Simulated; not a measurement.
Computed with an electronic-structure code on PBE0-D4/def2-TZVP structures; ΔE is electronic, products minus reactants. CCSD(T)/CBS adds triple-zeta CCSD(T) − MP2 to the extrapolated MP2 energy (def2 sets, frozen cores). DFT in def2-TZVPP. B3LYP here is the variant with VWN-RPA as its local correlation; programs differ in this. For Ge outer-core shells are correlated without core-valence functions, which leaves a few kJ/mol of doubt a bond. Scalar relativity is left out up to krypton. One conformer a species, not always the lowest.

`CNCNC` + `[OH][GeH]` → `C[O][GeH]` + `CNCN`  (substitution at a C–N bond)

| level | ΔE (kJ/mol) |
| --- | --- |
| ωB97X-V | 17.6 |
| B3LYP | 12.6 |
| CCSD/def2-TZVPP | 19.2 |
| SCS-MP2/def2-QZVPP | 20.4 |

(1) What does CCSD(T)/CBS give? (Best estimate.)

Largest T1 diagnostic among the species: 0.016.

Answers

(1) Computed: +19.4 kJ/mol. The listed levels differ from it by -1.8, -6.8, -0.2, 1.0 kJ/mol.

In def2-TZVPP, CCSD(T) changes the Hartree–Fock value by +4.4 kJ/mol (the triples alone add −0.3 kJ/mol) and MP2 changes it by +7.7 kJ/mol.

CCSD(T)/CBS has its own doubt, a few kJ/mol and more with outer-core shells, so smaller differences from it don't rank the levels.

Wall times of runs on species here (4 to 15 atoms): CCSD(T)/def2-QZVPP single point, 2 s on one NVIDIA H100 GPU, with 2 threads; CCSD(T)/def2-TZVPP single point (4 runs), 5.5 s to 8.4 min each on 2 to 4 threads. They ran on various AMD EPYC, Arm Neoverse and Intel Xeon processors (where recorded). Some hosts and some GPUs were shared with other jobs. The program was a development build.
